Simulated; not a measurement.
Values are calculated unless marked as measured or tabulated.
All-electron atom: the actinium ion Ac+ in [Rn] 7s2 (the NIST ground configuration). Code: a radial shooting solver on a logarithmic mesh with Libxc functionals. Model: scalar-relativistic Kohn-Sham, r2SCAN, spin-polarised, spherical densities, finite nucleus; meta-GGA in the generalised Kohn-Sham scheme; Fermi nuclear charge, rms radius 5.6697 fm.

Unscreened Slater integrals over Kohn-Sham orbitals (hartree). They are taken over the spin-up orbitals.

integral,value
"F0(7s,7s)",0.22579
"F0(7s,6p)",0.27413
"G1(7s,6p)",0.027561
"F0(7s,6s)",0.28075
"G0(7s,6s)",0.012387
"F0(6p,6p)",0.45983
"F2(6p,6p)",0.25133
"F0(6p,6s)",0.50065
"G1(6p,6s)",0.31523
"F0(6s,6s)",0.56022

Timing: the calculation behind this took 0.36 s (wall time) on one thread (processor not recorded).
